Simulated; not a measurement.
Problem. Neutral francium: order these configurations by energy. Calculated with a radial shooting solver on a logarithmic mesh with Libxc functionals: Dirac Kohn-Sham, PBE, spin-unpolarised, spherical densities, finite nucleus; Fermi nuclear charge, rms radius of each element as measured or else 0.836 A^(1/3) + 0.57 fm. Sub-shells are occupied by j as written (lower j first in brackets). [Rn] 5f(5/2: 1, 7/2: 0); [Rn] 6d(3/2: 1, 5/2: 0); [Rn] 7p(1/2: 1, 3/2: 0); [Rn] 7s1.

Solution. From the lowest, in eV above it: [Rn] 7s1 0.000; [Rn] 7p(1/2: 1, 3/2: 0) 1.439; [Rn] 6d(3/2: 1, 5/2: 0) 1.876; [Rn] 5f(5/2: 1, 7/2: 0) 3.115.

Cost: 4 timed runs behind this took 0.25 to 5.2 s of wall time each, on one thread (processor not recorded).
